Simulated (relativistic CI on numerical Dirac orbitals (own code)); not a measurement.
Radial Dirac CI calculation of Ds I.

Command:

```sh
python run_levels.py task.json out
```

Input:

```
atom Ds  Z=110  charge=0  electrons=110
nucleus A=282  rms_radius_fm=6.0522
hamiltonian dirac-coulomb  breit=on  qed=on  c_scale=1
orbitals kli  potential=per-configuration
slater_scale 1
correlation none
mixing on
grid step=0.0125 r_max=323.6
scf mixing=0.4 start=green max_iterations=70 tolerance=0.01 node_fill=0.05
configurations
  [Rn] 5f14 6d9 7s
end
```

Output:

```
SCF 1: [Rn] 5f14 6d9 7s
 iter      energy (Ha)   residual   last orbital (Ha)
    1    -45001.986761   2.73e+00     -0.74548
    2    -45031.317676   1.25e+00     -0.37930
    3    -45035.033716   6.12e-01     -0.40805
    4    -45036.186929   6.27e-02     -0.44066
    5    -45036.206342   1.64e-02     -0.43353
    6    -45036.211303   6.73e-03     -0.43896
orbital energies (Ha): 5f5/2 -2.2714  5f7/2 -2.0777  6s -4.4411  6p1/2 -3.1457  6p3/2 -1.8129  6d3/2 -0.4156  6d5/2 -0.3273  7s -0.4390
configuration averages (Ha): Dirac-Coulomb, Breit, QED
  6d9 7s                      -45036.211303   74.131527   53.210385
levels: no., configuration, term, J, E (cm-1), weight
   1 6d9 7s                 3D   3                0.0  1.00
   2 6d9 7s                 3D   2             5385.7  0.76
   3 6d9 7s                 3D   1            15998.8  1.00
   4 6d9 7s                 1D   2            22934.3  0.76
lowest total energy -44908.912583 Ha
end: converged
```

Against the reference input this run has: SCF tolerance 0.01. The reference run ends at -44908.919915 Ha with Breit and QED terms. The iteration limit was 70 against 150. This setting is bad on purpose; its numbers may not be properties of the ion.

With so few configurations and no correlation, terms lie too far apart (by 10 to 50 % or more near neutrality), their order can be wrong, and levels of other configurations are missing. Terms and fine structure of an open d or f shell near neutrality can be off by tens of per cent either way.

Run time about 0.25 s of CPU on one thread of Neoverse-N1 (shared host).
